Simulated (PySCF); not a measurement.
Stepwise substitution at one centre (Si OCH3-I). Gas-phase values, no solvent. One relaxed conformer stands for each flexible species; it need not be the lowest. Strings in code marks are SMILES.

Level of theory: M06-2X/def2-TZVP // PBE0-D3(BJ)/def2-SVP (PySCF). Excitations are Tamm–Dancoff values on a coarser integration grid. The basis has no diffuse functions, so Rydberg states are missing or too high.

```csv
species,T1 excitation (TDA) (eV),S1–T1 gap (TDA) (eV),S1 oscillator strength,HOMO–LUMO gap (eV)
1 of 4 OCH3 replaced by I,(withheld),0.42,(withheld),9.86
"2 of 4 OCH3 replaced by I (`CO[Si](I)(I)OC` (C–O–Si–I torsion 180°, I–Si–O–C torsion -62°))",4.96,0.44,0.041,8.31
3 of 4 OCH3 replaced by I,4.28,(withheld),0.000,7.34
4 of 4 OCH3 replaced by I (`I[Si](I)(I)I`),–,–,0.000,6.78
```

Task: Complete the blanks.

Result: 
- 1 of 4 OCH3 replaced by I, T1 excitation (TDA) (eV): 6.13
- 1 of 4 OCH3 replaced by I, S1 oscillator strength: 0.017
- 3 of 4 OCH3 replaced by I, S1–T1 gap (TDA) (eV): 0.32
